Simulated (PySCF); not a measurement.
# Two-component Hartree-Fock for Fr⁴²⁺ (francium, charge +42)

Start: [Kr] 4d9; 4d3/2 filled at m_j = -3/2, -1/2, +1/2, +3/2; 4d5/2 filled at m_j = -3/2, -1/2, +1/2, +3/2, +5/2. Calculated with PySCF 2.14 in an even-tempered Gaussian basis (16 s from 5.3 bohr⁻², ratio 2.8; 14 p from 6.9 bohr⁻², ratio 2.8; 9 d from 6.9 bohr⁻², ratio 2.8; 3 f from 31 bohr⁻², ratio 3): generalised Hartree-Fock with the X2C-1e Hamiltonian and a Gaussian nucleus; one run each with spin-orbit coupling (SO) switched off, then screened by Boettger's factors.

```tsv
spinor shell	electrons	ε, spin-free (eV)	ε, screened SO (eV)	weight of nominal j (screened SO)	rms radius, screened SO (bohr)
1s1/2	2	-103590.4	-103535.1	1.000	0.0166
2s1/2	2	-20639.8	-20622.2	1.000	0.0673
2p1/2	2	-17768.9	-19894.0	1.000	0.0566
2p3/2	4	-17768.9	-16981.0	1.000	0.0655
3s1/2	2	-6544.3	-6538.6	1.000	0.170
3p1/2	2	-5719.6	-6212.5	1.000	0.162
3p3/2	4	-5719.6	-5531.7	1.000	0.179
3d3/2	4	-4933.0	-5016.6	1.000	0.156
3d5/2	6	-4933.0	-4873.5	1.000	0.160
4s1/2	2	-2817.0	-2815.0	1.000	0.352
4p1/2	2	-2513.0	-2668.6	1.000	0.352
4p3/2	4	-2513.0	-2452.3	1.000	0.385
4d3/2	4	-2203.0	-2228.3	0.998	0.369
4d5/2	5	-2203.0	-2184.8	0.998	0.377
```

| quantity | spin-free | screened SO |
| --- | --- | --- |
| E (hartree) | -23137.49312 | -23195.18830 |
| M_J | 5/2 | 5/2 |
| ⟨J²⟩ | 8.750 | 8.750 |
| ⟨L²⟩ | 6.000 | 6.178 |
| ⟨S²⟩ | 0.750 | 0.928 |

Each row is a mean over spinors that exchange with the open shell spreads, by up to 17.498 eV (4p3/2).

Breit and QED terms are absent; they matter most for the inner s and p1/2 levels.

Densities and radii are taken from the X2C orbitals without a picture-change correction, which distorts them close to the nucleus.

Without spin-orbit coupling the j labels of p, d and f shells carry no meaning; the spin-free column gives the mean over the occupied spinors of each nl shell.
